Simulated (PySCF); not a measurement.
Isomers of C6H13OP, mass 132.070 u with the commonest isotopes. Method: PBE0-D3(BJ)/def2-SVP geometry optimisation, gas phase in PySCF. One conformer each, none proved a minimum here; rigid rotors.

Problem. Order these by out-of-plane moment Σ m c² = (Ia + Ib − Ic)/2, largest first.
A. `[CH3:1][C@H:2]1[CH2:3][CH2:4][P@H:5](=[O:6])[CH2:7][CH2:8]1` with C1–C2–C3–C4 -175°, C2–C3–C4–P5 -58°, C3–C4–P5–O6 176°, C4–P5–C7–C8 -48°
B. `[CH2:1]=[CH:2][CH2:3][P@@:4]([CH3:5])(=[O:6])[CH2:7][CH3:8]` with C1–C2–C3–P4 118°, C2–C3–P4–C5 -69°, C3–P4–C7–C8 -74°
C. `[CH3:1][O:2][CH2:3][CH2:4][PH:5][CH:6]1[CH2:7][CH2:8]1` with C1–O2–C3–C4 -177°, O2–C3–C4–P5 59°, C3–C4–P5–C6 -179°, C4–P5–C6–C7 -94°
D. `[CH3:1][C@@H:2]1[CH2:3][CH2:4][P@@H:5](=[O:6])[C@@H:7]1[CH3:8]` with C1–C2–C3–C4 -177°, C2–C3–C4–P5 33°, C3–C4–P5–O6 -133°, C4–P5–C7–C8 105°
E. `[CH3:1][P@@H:2](=[O:3])[CH:4]1[CH2:5][CH2:6][CH2:7][CH2:8]1` with C1–P2–C4–C5 81°, P2–C4–C5–C6 95°, C4–C5–C6–C7 0°, C5–C6–C7–C8 23°, C6–C7–C8–C4 -38°

Solution. B (73.19 u·Å²), D (55.79 u·Å²), E (43.50 u·Å²), C (21.17 u·Å²), A (20.05 u·Å²).

Problem. Order these by rotational constant C, largest first.
A. `[CH3:1][C@@H:2]1[CH2:3][CH2:4][P@@H:5](=[O:6])[C@@H:7]1[CH3:8]` with C1–C2–C3–C4 -177°, C2–C3–C4–P5 33°, C3–C4–P5–O6 -133°, C4–P5–C7–C8 105°
B. `[CH2:1]=[CH:2][CH2:3][P@@:4]([CH3:5])(=[O:6])[CH2:7][CH3:8]` with C1–C2–C3–P4 118°, C2–C3–P4–C5 -69°, C3–P4–C7–C8 -74°
C. `[CH3:1][P@@H:2](=[O:3])[CH:4]1[CH2:5][CH2:6][CH2:7][CH2:8]1` with C1–P2–C4–C5 81°, P2–C4–C5–C6 95°, C4–C5–C6–C7 0°, C5–C6–C7–C8 23°, C6–C7–C8–C4 -38°
D. `[CH3:1][C@H:2]1[CH2:3][CH2:4][P@H:5](=[O:6])[CH2:7][CH2:8]1` with C1–C2–C3–C4 -175°, C2–C3–C4–P5 -58°, C3–C4–P5–O6 176°, C4–P5–C7–C8 -48°
E. `[CH3:1][O:2][CH2:3][CH2:4][PH:5][CH:6]1[CH2:7][CH2:8]1` with C1–O2–C3–C4 -177°, O2–C3–C4–P5 59°, C3–C4–P5–C6 -179°, C4–P5–C6–C7 -94°

Solution. A (1114 MHz), C (1045 MHz), B (975.2 MHz), D (912.3 MHz), E (618.8 MHz).

Problem. Order these by rotational constant B, largest first.
A. `[CH3:1][O:2][CH2:3][CH2:4][PH:5][CH:6]1[CH2:7][CH2:8]1` with C1–O2–C3–C4 -177°, O2–C3–C4–P5 59°, C3–C4–P5–C6 -179°, C4–P5–C6–C7 -94°
B. `[CH3:1][C@H:2]1[CH2:3][CH2:4][P@H:5](=[O:6])[CH2:7][CH2:8]1` with C1–C2–C3–C4 -175°, C2–C3–C4–P5 -58°, C3–C4–P5–O6 176°, C4–P5–C7–C8 -48°
C. `[CH2:1]=[CH:2][CH2:3][P@@:4]([CH3:5])(=[O:6])[CH2:7][CH3:8]` with C1–C2–C3–P4 118°, C2–C3–P4–C5 -69°, C3–P4–C7–C8 -74°
D. `[CH3:1][C@@H:2]1[CH2:3][CH2:4][P@@H:5](=[O:6])[C@@H:7]1[CH3:8]` with C1–C2–C3–C4 -177°, C2–C3–C4–P5 33°, C3–C4–P5–O6 -133°, C4–P5–C7–C8 105°
E. `[CH3:1][P@@H:2](=[O:3])[CH:4]1[CH2:5][CH2:6][CH2:7][CH2:8]1` with C1–P2–C4–C5 81°, P2–C4–C5–C6 95°, C4–C5–C6–C7 0°, C5–C6–C7–C8 23°, C6–C7–C8–C4 -38°

Solution. D (1357 MHz), E (1265 MHz), B (1103 MHz), C (1065 MHz), A (653.7 MHz).

| SMILES | point group | Ia (u·Å²) | Ib (u·Å²) | Ic (u·Å²) | κ | μa (D) | μb (D) | μc (D) |
| --- | --- | --- | --- | --- | --- | --- | --- | --- |
| C[C@H]1CC[P@H](=O)CC1 | Cs | 136.05 | 458.00 | 553.95 | -0.86 | 4.50 | 0.01 | 0.47 |
| C=CC[P@@](C)(=O)CC | C1 | 189.98 | 474.66 | 518.25 | -0.89 | 0.07 | 0.28 | 3.83 |
| C[P@@H](=O)C1CCCC1 | C1 | 171.15 | 399.55 | 483.71 | -0.77 | 1.52 | 3.65 | 0.37 |
| COCCPC1CC1 | C1 | 85.86 | 773.15 | 816.67 | -0.99 | 0.51 | 1.27 | 0.34 |
| C[C@@H]1CC[P@@H](=O)[C@@H]1C | C1 | 192.81 | 372.46 | 453.69 | -0.68 | 3.70 | 0.60 | 2.10 |

Run times: 5 timed runs behind this (PBE0-D3(BJ)/def2-SVP geometry optimisation; inputs of 21 atoms) needed 97 s to 2.2 min of wall time each (median 2 min), on one thread of various Arm Neoverse and Intel Xeon processors. The hosts were shared, so the times are rough.
